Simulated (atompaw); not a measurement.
tantalum: PAW (atompaw) pseudisation with LDA (PW92), scalar-relativistic reference atom.

- Element: Ta
- Generator: atompaw 4.2.0.5
- Type: PAW
- Functional: LDA (PW92)
- Relativity: scalar-relativistic
- Frozen core: [Kr] 4d10 4f14 5s2
- Valence charge: 11
- Reference configuration: 5p6 5d3 6s1 6p1
- Partial waves: 6s (bound): rc 2.15 bohr; 6s channel at 1.35 Ry: rc 2.95 bohr; 5p (bound): rc 2.15 bohr; 6p (bound): rc 1.80 bohr; 5d (bound): rc 2.95 bohr; 5d channel at 4.25 Ry: rc 2.95 bohr
- Local potential: bessel scheme, radius 2.00 bohr
- Core correction: smooth core density matched at 1.50 bohr
- Augmentation charge: sinc compensation charge, radius 2.55 bohr; PAW radius 2.95 bohr; waves and projectors: custom rrkj gramschmidtortho

All-electron outer shells of the reference configuration (LDA (PW92), scalar-relativistic, ld1.x):

| shell | level (eV) | outermost node (bohr) | outermost maximum (bohr) |
| --- | --- | --- | --- |
| 5s | -74.73 | 0.54 | 0.98 |
| 5p | -41.09 | 0.58 | 1.13 |
| 4f | -26.47 | – | 0.44 |
| 6s | -6.61 | 1.32 | 2.71 |
| 5d | -5.10 | 0.65 | 1.58 |
| 6p | -2.22 | 1.59 | 3.75 |

Question: Is a potential produced?

Answer: No. atompaw 4.2.0.5 stopped with "atompaw: The overlap operator has at least one negative eigenvalue!": the overlap operator built from these waves and projectors is not positive definite.

Cost: the atompaw run behind this lasted 9.5 s of wall time on one thread (processor not recorded).
